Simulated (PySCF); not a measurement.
Intended: allene (C₃H₄), singlet, geometry from GFN2-xTB, PySCF with PBE/6-31G.

Here is a job for PySCF.
```python
from pyscf import gto, scf, dft

mol = gto.Mole()
mol.atom = '''
C    -0.00000000   -0.00000000    0.00000000
C    -0.02428489   -0.00797595    1.29323327
C     0.02428489    0.00797595   -1.29323327
H    -0.02279966    0.90521058    1.86629685
H    -0.02770291   -0.14600335    1.37742836
H     0.95147753   -0.00077006   -1.84327965
H    -0.88160618    0.02371808   -1.87755105
'''
mol.basis = '6-31g'
mol.charge = 0
mol.spin = 0
mol.verbose = 4
mol.build()

mf = dft.RKS(mol)
mf.xc = 'pbe'
mf.kernel()
mf.analyze()
```

It wrote (shortened):

```
PySCF version 2.14.0

[INPUT] verbose = 4
[INPUT] num. atoms = 7
[INPUT] num. electrons = 22
[INPUT] charge = 0
[INPUT] spin (= nelec alpha-beta = 2S) = 0
[INPUT] symmetry False subgroup None
[INPUT] Mole.unit = angstrom
[INPUT] Symbol           X                Y                Z      unit          X                Y                Z       unit  Magmom
[...]
nuclear repulsion = 77.5863265021604
number of shells = 23
number of NR pGTOs = 82
number of NR cGTOs = 35
basis = 6-31g
ecp = {}

******** <class 'pyscf.dft.rks.RKS'> ********
method = RKS
initial guess = minao
damping factor = 0
level_shift factor = 0
DIIS = <class 'pyscf.scf.diis.CDIIS'>
diis_start_cycle = 1
diis_space = 8
diis_damp = 0
SCF conv_tol = 1e-09
SCF conv_tol_grad = None
SCF max_cycles = 50
direct_scf = True
direct_scf_tol = 1e-13
XC library pyscf.dft.libxc version 7.1.2
    S. Lehtola, C. Steigemann, M. J. T. Oliveira, and M. A. L. Marques,  SoftwareX 7, 1–5 (2018)
XC functionals = pbe
    J. P. Perdew, K. Burke, and M. Ernzerhof,  Phys. Rev. Lett. 77, 3865 (1996)
    J. P. Perdew, K. Burke, and M. Ernzerhof,  Phys. Rev. Lett. 78, 1396 (1997)
    J. P. Perdew, K. Burke, and M. Ernzerhof,  Phys. Rev. Lett. 77, 3865 (1996)
    J. P. Perdew, K. Burke, and M. Ernzerhof,  Phys. Rev. Lett. 78, 1396 (1997)
radial grids:
    Treutler-Ahlrichs [JCP 102, 346 (1995); DOI:10.1063/1.469408] (M4) radial grids

becke partition: Becke, JCP 88, 2547 (1988); DOI:10.1063/1.454033
pruning grids: <function nwchem_prune>
grids dens level: 3
symmetrized grids: False
atomic radii adjust function: <function treutler_atomic_radii_adjust>
small_rho_cutoff = 0
Set gradient conv threshold to 3.16228e-05
Initial guess from minao.
tot grids = 81592
init E= -108.253173240909
[...]
cycle= 1 E= -105.916864187895  delta_E= 2.34  |g|= 1.28  |ddm|= 21.6
[...]
cycle= 2 E= -102.947656361582  delta_E= 2.97  |g|= 2.88  |ddm|= 11.9
[...]
cycle= 3 E= -106.248690421619  delta_E= -3.3  |g|= 0.594  |ddm|= 12.2
[...]
cycle= 4 E= -106.342122719799  delta_E= -0.0934  |g|= 0.321  |ddm|= 2.73
[...]
cycle= 5 E= -106.359026845359  delta_E= -0.0169  |g|= 0.193  |ddm|= 0.863
[...]
cycle= 6 E= -106.369636060067  delta_E= -0.0106  |g|= 0.0225  |ddm|= 1.04
[...]
cycle= 7 E= -106.369821358261  delta_E= -0.000185  |g|= 0.00651  |ddm|= 0.263
[...]
cycle= 8 E= -106.369836342354  delta_E= -1.5e-05  |g|= 0.00154  |ddm|= 0.0454
[...]
cycle= 9 E= -106.369836966526  delta_E= -6.24e-07  |g|= 0.000459  |ddm|= 0.00619
[...]
cycle= 10 E= -106.369837031607  delta_E= -6.51e-08  |g|= 1.17e-05  |ddm|= 0.00157
[...]
cycle= 11 E= -106.369837031647  delta_E= -3.98e-11  |g|= 1.7e-06  |ddm|= 0.000137
[...]
Extra cycle  E= -106.369837031642  delta_E= 5e-12  |g|= 4.89e-06  |ddm|= 1.45e-05
converged SCF energy = -106.369837031642
**** SCF Summaries ****
Total Energy =                        -106.369837031642177
Nuclear Repulsion Energy =              77.586326502160418
One-electron Energy =                 -285.163323901847434
Two-electron Energy =                  101.207160368044839
Two-electron Coulomb Energy =          119.233482182321936
DFT Exchange-Correlation Energy =      -18.026321814277100
HOMO-LUMO gap [eV] =                     5.231955721882366
**** MO energy ****
[...]
 ** Mulliken pop on meta-lowdin orthogonal AOs  **
 ** Mulliken pop  **
[...]
 ** Mulliken atomic charges  **
charge of    0C =      0.27905
charge of    1C =     -0.79118
charge of    2C =     -0.33679
charge of    3H =      0.29216
charge of    4H =      0.25350
charge of    5H =      0.15163
charge of    6H =      0.15163
Dipole moment(X, Y, Z, Debye):  0.03214,  1.17641, -0.87892
```

Question: Find the mistake and give the fix.

Answer: Atom 5 was placed far too close to atom 2. The run ends without an error, but with the wrong result: -106.36984 Eh against -116.46887 Eh for the correct input (10.10 Eh). Signs: nuclear repulsion 77.59 Eh in place of 59.70 Eh. Mend: move it back to a bonding distance.
```diff
 mol.atom = '''
-C    -0.00000000   -0.00000000    0.00000000
-C    -0.02428489   -0.00797595    1.29323327
-C     0.02428489    0.00797595   -1.29323327
-H    -0.02279966    0.90521058    1.86629685
-H    -0.02770291   -0.14600335    1.37742836
-H     0.95147753   -0.00077006   -1.84327965
-H    -0.88160618    0.02371808   -1.87755105
+    C    -0.000000   -0.000000    0.000000
+    C    -0.024285   -0.007976    1.293233
+    C     0.024285    0.007976   -1.293233
+    H    -0.022800    0.905211    1.866297
+    H    -0.047072   -0.928159    1.854534
+    H     0.951478   -0.000770   -1.843280
+    H    -0.881606    0.023718   -1.877551
 '''
```
